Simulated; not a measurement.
Reaction (substitution at a C–B bond): `B/C=C(/C)F` + H–F → `C/C(F)=C\F` + BH₃

Program: an electronic-structure code. Geometries: PBE0-D4/def2-TZVP. ΔE: electronic, gas phase. CCSD(T)/CBS adds triple-zeta CCSD(T) − MP2 to the extrapolated MP2 energy (def2 sets, frozen cores). This one scheme is used for every species. Double bonds are as drawn, so ΔE can hold a change between cis and trans. Functionals use def2-TZVPP. HSE06 is defined as in plane-wave codes.

**Question.** Is it downhill or uphill in electronic energy at CCSD(T)/CBS, and by how much? (Estimate.)

**Answer.** Computed: Uphill: ΔE = +1.51 eV.

**Question.** What do these levels give: LDA (SPW92), r2SCAN-D4, PBE0-D4, HSE06-D4, ωB97X-V, PBE-QIDH, revPBE, r2SCAN, r2SCANh, r2SCAN0, MP2/def2-SVP, MP2/def2-TZVPP? (An estimate is asked.)

**Answer.** The program gave: LDA (SPW92) 1.52, r2SCAN-D4 1.47, PBE0-D4 1.48, HSE06-D4 1.49, ωB97X-V 1.34, PBE-QIDH 1.52, revPBE 1.40, r2SCAN 1.46, r2SCANh 1.47, r2SCAN0 1.48, MP2/def2-SVP 1.42, MP2/def2-TZVPP 1.60 eV.

Largest T1 diagnostic among the species: 0.012.

In def2-TZVPP, CCSD(T) changes the Hartree–Fock value by +0.21 eV (the triples alone add +0.03 eV) and MP2 changes it by +0.35 eV. At CCSD(T), def2-SVP lies −0.22 eV from the extrapolated value and def2-TZVPP −0.05 eV.

Wall-clock times of runs on species here (2 to 11 atoms): HSE06-D4/def2-TZVPP single point (2 runs), 0.45 to 2.5 s each on 2 threads; PBE0-D4/def2-TZVP vibrational analysis (4 runs), 1.2 s to 3.1 min each on 2 to 4 threads. The processor was Arm Neoverse N1 (where recorded). Some hosts were shared with other jobs. The program was a development build.
